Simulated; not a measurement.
Reactions of GaH₅OSSi₂ (`[SiH3][Ga]1[O][SiH2][S]1`).

Program: an electronic-structure code. Geometries: PBE0-D4/def2-TZVP. ΔE: electronic, gas phase. CBS: MP2 limit from def2 TZ/QZ plus the TZ coupled-cluster correction, frozen cores. This one scheme is used for every species. def2 core potentials past Kr. For Ga, In, Te outer-core shells are correlated without core-valence functions, which leaves a few kJ/mol of doubt a bond. Scalar relativity is left out up to krypton. Each species was taken in one conformer, which may not be the lowest.

(1) Order these by ΔE at CCSD(T)/CBS, lowest first. (An estimate is asked.)
A. `[SiH3][Ga]1[O][SiH2][S]1` + `[OH][In]([Cl])[Cl]` → `[SiH3][O][In]([Cl])[Cl]` + `[O]1[SiH2][S][GaH]1`
B. `[SiH3][Ga]1[O][SiH2][S]1` + `CC[TeH]` → `CC[Te][SiH3]` + `[O]1[SiH2][S][GaH]1`
C. `[SiH3][Ga]1[O][SiH2][S]1` + `BN` → `BN[SiH3]` + `[O]1[SiH2][S][GaH]1`

Largest T1 diagnostic: 0.015, for `[SiH3][Ga]1[O][SiH2][S]1`.

Answers

(1) A (-0.70 eV), B (-0.29 eV), C (-0.05 eV).

Wall-clock times of runs on species here: PBE0-D4/def2-TZVP vibrational analysis (8 runs), 9 s to 5.2 min each. They ran on 2 to 4 threads of various AMD EPYC and Arm Neoverse processors (where recorded), plus one NVIDIA H100 GPU for one of the runs. Some shared hosts and GPUs; development build.
